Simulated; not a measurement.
One change: `C[N](C)[Hf]1234([OH])([Cl])[C@@H]5[C@H]1[C@H]2[C@@]3(C)[C@@H]54` becomes `C[N](C)[Hf]1234([OH])([N](C)C)[C@@H]5[C@H]1[C@H]2[C@@]3(C)[C@@H]54`.

PBE0-D4/def2-TZVP geometries, multiplicity 1. Each molecule was computed in one conformer, which needn't be the lowest.

Elements past krypton have def2 core potentials.

| property | `C[N](C)[Hf]1234([OH])([Cl])[C@@H]5[C@H]1[C@H]2[C@@]3(C)[C@@H]54` |
| --- | --- |
| HOMO–LUMO gap (PBE/def2-TZVPP) / eV | 4.01 |
| size of the dipole moment (PBE/def2-TZVPP) / D | 3.63 |
| HOMO energy (B3LYP/def2-TZVPP) / eV | -6.05 |
| LUMO energy (PBE/def2-TZVPP) / eV | -1.03 |
| LUMO energy (ωB97M-V/def2-TZVPP) / eV | 1.36 |
| LUMO energy (PBE0/def2-TZVPP) / eV | -0.16 |

(1) What does the change do to each property? (Estimate.)

Answers

(1) The program gave:
```tsv
property	`C[N](C)[Hf]1234([OH])([N](C)C)[C@@H]5[C@H]1[C@H]2[C@@]3(C)[C@@H]54`	shift
HOMO–LUMO gap (PBE/def2-TZVPP) / eV	3.67	-0.34
size of the dipole moment (PBE/def2-TZVPP) / D	1.19	-2.44
HOMO energy (B3LYP/def2-TZVPP) / eV	-5.36	0.69
LUMO energy (PBE/def2-TZVPP) / eV	-0.71	0.32
LUMO energy (ωB97M-V/def2-TZVPP) / eV	1.49	0.13
LUMO energy (PBE0/def2-TZVPP) / eV	0.18	0.34
```

With PBE0 the HOMO rises by 0.69 eV and the LUMO rises by 0.34 eV, so the gap narrows by about 0.35 eV. PBE moves the HOMO by 0.66 eV and ωB97M-V by 0.73 eV. Dipoles are sizes alone; their direction can turn.

B3LYP here is the variant with VWN-RPA as its local correlation; programs differ in this.

Positive LUMOs are unbound, so they and the gaps depend on the basis.

Wall times of runs on species here (26 to 34 atoms): PBE0-D4/def2-TZVPP single point (2 runs), 4.7 to 6.5 s each; B97M-V/def2-TZVPP single point (2 runs), 7.5 to 9.5 s each; wB97M-V/def2-TZVPP single point (2 runs), 10 to 15 s each; PBE0-D4/def2-TZVP relaxation (2 runs), 82 s to 3 min each. They ran on one NVIDIA H100 GPU, with 11 threads (processor not recorded). The program was a development build.
